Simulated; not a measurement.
A set of 12 reactions (ligand exchange), with CCSD(T)/CBS values in kJ/mol:

```json
{"reaction": "`O[SiH2]C(F)Cl` + `C=C[SiH](O)O` → `C=C[SiH](O)O[SiH2]O` + `FCCl`", "ΔE": "-142.1"}
{"reaction": "`[SiH3][BH][GaH2]` + `CN[SiH3]` → `CN([SiH3])B[SiH3]` + `[GaH3]`", "ΔE": "-142.2"}
{"reaction": "`[OH][Zr]([OH])([OH])[I]` + `C[SeH]` → `C[Se][Zr]([OH])([OH])[OH]` + HI", "ΔE": "64.7"}
{"reaction": "`[NH2][Ga]([F])[Cl]` + `O[SiH3]` → `[NH2][Ga]([F])[O][SiH3]` + HCl", "ΔE": "41.4"}
{"reaction": "`CC[O][Ga]([F])[Cl]` + HBr → `[F][Ga]([Cl])[Br]` + `CCO`", "ΔE": "-64.0"}
{"reaction": "`O[Si](O)(O)F` + `CCO` → `CCO[Si](O)(O)O` + H–F", "ΔE": "34.8"}
{"reaction": "`C[SiH2]C1C=N1` + `BN[SiH3]` → `BN([SiH3])[SiH2]C` + `C1=NC1`", "ΔE": "-54.5"}
{"reaction": "`C#C[Se][SiH3]` + `[OH][GeH2][O][SiH3]` → `[SiH3][O][GeH2][O][SiH3]` + `C#C[SeH]`", "ΔE": "-35.5"}
{"reaction": "`C[C](=S)[GeH3]` + `CO[SiH2]N` → `CO[SiH2][NH][GeH3]` + `CC=S`", "ΔE": "-20.1"}
{"reaction": "`N[SiH2]SS` + H–F → `F[SiH2]SS` + NH₃", "ΔE": "-74.6"}
{"reaction": "`O[Si]Cl` + H–F → `O[Si]F` + HCl", "ΔE": "-40.5"}
{"reaction": "`[CH3][GeH2][CH]=O` + `C=N` → `C=[N][GeH2][CH3]` + `C=O`", "ΔE": "-23.6"}
```

Computed with an electronic-structure code on PBE0-D4/def2-TZVP structures; ΔE is electronic, products minus reactants. CCSD(T)/CBS adds triple-zeta CCSD(T) − MP2 to the extrapolated MP2 energy (def2 sets, frozen cores). Small cases extrapolate CCSD(T) itself. DFT in def2-TZVPP. B3LYP here is the variant with VWN-RPA as its local correlation; programs differ in this. def2 core potentials past Kr. For Br, Ga, Ge, I, Se, Zr outer-core shells are correlated without core-valence functions, which leaves a few kJ/mol of doubt a bond. Scalar relativity is left out up to krypton. Each species was taken in one conformer, which may not be the lowest.

Problem. Give the mean, mean absolute and largest difference (level minus CCSD(T)/CBS, kJ/mol) for: PBE-D4, r2SCAN-D4, PBE0-D4, B3LYP-D4, ωB97X-V, r2SCAN, PBE0, HF/def2-TZVPP, CCSD/def2-TZVPP, CCSD(T)/def2-TZVPP, SCS-MP2/def2-QZVPP, HF/CBS(def2), MP2/CBS(def2), CCSD/CBS(def2). (Best estimate.)

Solution. The program gave:
```
             level  mean  mean absolute  largest
            PBE-D4   5.5            6.7     15.8
         r2SCAN-D4   1.7            3.0      6.3
           PBE0-D4   3.1            4.5      9.4
          B3LYP-D4  -0.8            2.0     -3.9
           ωB97X-V  -0.4            3.0     -6.2
            r2SCAN   2.3            4.2      9.1
              PBE0   4.6            6.7    -11.9
     HF/def2-TZVPP  -4.9           13.5    -20.5
   CCSD/def2-TZVPP  -2.4            3.3     -7.1
CCSD(T)/def2-TZVPP  -1.9            2.6     -5.5
SCS-MP2/def2-QZVPP  -2.3            3.8     -6.4
      HF/CBS(def2)  -5.8           14.2    -22.7
     MP2/CBS(def2)   0.0            3.2     -6.6
    CCSD/CBS(def2)  -0.6            2.3      4.6
```

The largest T1 diagnostic in the set is 0.016, for `CC=S` (customary mark 0.02).

CCSD(T)/CBS is a level of theory with its own doubt, and the functionals carry their triple-zeta basis error, so these figures describe this set and don't rank the functionals.

Wall times of runs on species here (2 to 15 atoms): PBE-D4/def2-TZVPP single point (44 runs), 0.2 to 9 s each on 2 to 8 threads, plus one NVIDIA H100 GPU for 6 of the runs; B3LYP-D4/def2-TZVPP single point (44 runs), 0.25 to 15 s each on 2 to 8 threads, plus one NVIDIA H100 GPU for 6 of the runs; wB97X-V/def2-TZVPP single point (44 runs), 0.4 to 13 s each on 2 to 8 threads, plus one NVIDIA H100 GPU for 6 of the runs; CCSD(T)/def2-QZVPP single point (12 runs), 0.75 to 39 s each on 2 to 4 threads, plus one NVIDIA H100 GPU for 2 of the runs; CCSD(T)/def2-TZVPP single point (44 runs), 0.25 s to 7.9 min each on 2 to 8 threads, plus one NVIDIA H100 GPU for 8 of the runs; PBE0-D4/def2-TZVP vibrational analysis (34 runs), 1.2 s to 3.8 min each on 2 to 8 threads, plus one NVIDIA H100 GPU for 3 of the runs. They ran on various AMD EPYC, Arm Neoverse and Intel Xeon processors (where recorded). Some hosts and some GPUs were shared, so the times are rough. The program was a development build.
